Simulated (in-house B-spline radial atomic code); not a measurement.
Configurations of No⁶⁺, with energies counted from [Rn] 5f10. Level of theory: Dirac-Hartree-Fock, average of configuration, Fermi nucleus of rms radius 5.89892 fm; calculated with an all-electron radial atomic-structure program (B-spline basis). Energies include first-order Breit, QED and recoil terms.

Occupations are held fixed; configurations that lie above the ionisation limit could autoionise.

```json
{"configuration": "[Xe] 4f14 5d10 5f11 6s2 6p5", "E - E(ref) (eV)": "14.706", "highest orbital": "5f7/2", "its <r> (bohr)": "0.9386"}
{"configuration": "[Xe] 4f14 5d10 5f10 6s2 6p5 7d1", "E - E(ref) (eV)": "73.987", "highest orbital": "7d5/2", "its <r> (bohr)": "3.616"}
{"configuration": "[Rn] 5f9 8g1", "E - E(ref) (eV)": "88.7", "highest orbital": "8g7/2", "its <r> (bohr)": "11.63"}
{"configuration": "[Xe] 4f14 5d10 5f10 6s2 6p5 9g1", "E - E(ref) (eV)": "102.33", "highest orbital": "9g7/2", "its <r> (bohr)": "15.23"}
{"configuration": "[Xe] 4f14 5d10 5f10 6s2 6p5 10g1", "E - E(ref) (eV)": "103.96", "highest orbital": "10g7/2", "its <r> (bohr)": "19.21"}
{"configuration": "[Xe] 4f14 5d9 5f11 6s2 6p6", "E - E(ref) (eV)": "154.92", "highest orbital": "5f7/2", "its <r> (bohr)": "0.9216"}
{"configuration": "[Xe] 4f14 5d9 5f10 6s2 6p6 8s1", "E - E(ref) (eV)": "219.39", "highest orbital": "8s1/2", "its <r> (bohr)": "4.053"}
```

Problem. Order these further configurations by energy, lowest first.
A. [Xe] 4f14 5d10 5f10 6s2 6p5 7g1
B. [Xe] 4f14 5d10 5f10 6s2 6p5 9d1
C. [Xe] 4f14 5d10 5f10 6s2 6p5 7s1
D. [Rn] 5f9 8d1
E. [Xe] 4f14 5d9 5f10 6s2 6p6 7g1

Solution. C (48.669 eV), D (75.558 eV), B (94.081 eV), A (96.761 eV), E (241.18 eV).

Problem. How far above the reference does [Rn] 5f9 6d1 lie?

Solution. 29.625 eV; its least bound orbital is 6d5/2 with <r> = 1.813 bohr.

Problem. How far above the reference does [Xe] 4f14 5d10 5f10 6s2 6p5 10s1 lie?

Solution. 94.305 eV; its least bound orbital is 10s1/2 with <r> = 8.688 bohr.

Problem. How far above the reference does [Rn] 5f9 10d1 lie?

Solution. 87.012 eV; its least bound orbital is 10d5/2 with <r> = 11.14 bohr.

Timing: 16 timed runs behind this took 1.1 to 1.8 s of wall time each (median 1.5 s), on one thread (processor not recorded).
